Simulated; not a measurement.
```yaml
crystal:
  periodic: [false, false, false]
  atoms:
    - {symbol: B, position_ang: [0.278494, -1.523486, -0.005342]}
    - {symbol: C, position_ang: [1.252394, -0.551126, 0.861673]}
    - {symbol: S, position_ang: [1.045882, 0.379807, -0.839828]}
    - {symbol: Si, position_ang: [-0.999621, 1.294451, -0.667050]}
    - {symbol: F, position_ang: [-0.865626, 2.773797, -1.426465]}
    - {symbol: Cl, position_ang: [-1.554227, 1.633682, 1.363692]}
    - {symbol: H, position_ang: [0.742926, -2.474850, -0.675742]}
    - {symbol: H, position_ang: [-0.969449, -1.397807, 0.143422]}
    - {symbol: H, position_ang: [0.869713, 0.093018, 1.719771]}
    - {symbol: H, position_ang: [2.365796, -0.787987, 0.949328]}
    - {symbol: H, position_ang: [-2.097822, 0.500652, -1.401830]}
basis:
  gaussian: {orbitals: cc-pVTZ}
hamiltonian: {xc: {name: BHLYP}, dispersion: d3bj}
output: {forces: true}
```

```sh
$ dft run in.yaml --threads 4 --pin off --events-out ev --progress --plain --max-ram 10444MiB
```

Output, abridged:

```
Functional definition: BHLYP
1883 factors; their error is unknown
mean field evaluation 1: about -35746.4628 eV, gradient 4.5e1 eV
mean field evaluation 2: about -35745.3542 eV, gradient 5.3e1 eV
mean field evaluation 4: about -35750.7493 eV, gradient 1.9e0 eV
mean field evaluation 8: about -35750.7583 eV, gradient 3.7e-2 eV
mean field evaluation 16: about -35751.0479 eV, gradient 2.3e-4 eV
mean field -35751.04791382 eV, -1313.8267779022 hartree, gradient 4.0e-5 eV, S^2 0.000000; 0 other end points of the search recorded, 0 dependent functions left out
reference -35751.04811188 eV, -1313.8267851808 hartree; 36, 36 occupied and 226, 226 virtual orbitals, 1883 factors
Total energy: -35751.54964510 eV, -1313.8452161867 hartree
Atom 0 at     0.278494    -1.523486    -0.005342 Å, force     0.263270     0.074506     0.508673 eV/Å
Atom 1 at     1.252394    -0.551126     0.861673 Å, force    -0.168193    -0.163088    -0.176297 eV/Å
Atom 2 at     1.045882     0.379807    -0.839828 Å, force    -1.286635     0.233075     0.964111 eV/Å
Atom 3 at    -0.999621     1.294451    -0.667050 Å, force     0.163887     1.113058    -0.487898 eV/Å
Atom 4 at    -0.865626     2.773797    -1.426465 Å, force    -0.218345    -2.303122     1.248955 eV/Å
Atom 5 at    -1.554227     1.633682     1.363692 Å, force     0.478544    -0.259110    -1.619146 eV/Å
Atom 6 at     0.742926    -2.474850    -0.675742 Å, force    -0.535934     1.226585     0.836048 eV/Å
Atom 7 at    -0.969449    -1.397807     0.143422 Å, force     1.535774    -0.100451    -0.199617 eV/Å
Atom 8 at     0.869713     0.093018     1.719771 Å, force     0.636153    -1.075835    -1.581178 eV/Å
Atom 9 at     2.365796    -0.787987     0.949328 Å, force    -1.933906     0.470877    -0.244994 eV/Å
Atom 10 at    -2.097822     0.500652    -1.401830 Å, force     1.065386     0.783504     0.751343 eV/Å
Dipole moment:     0.104327    -0.137869     0.116904 e Å
```

Hardware: 4 threads of an Arm Neoverse V1 on a shared host. Wall time 7.5 s, peak host memory 0.98 GiB.
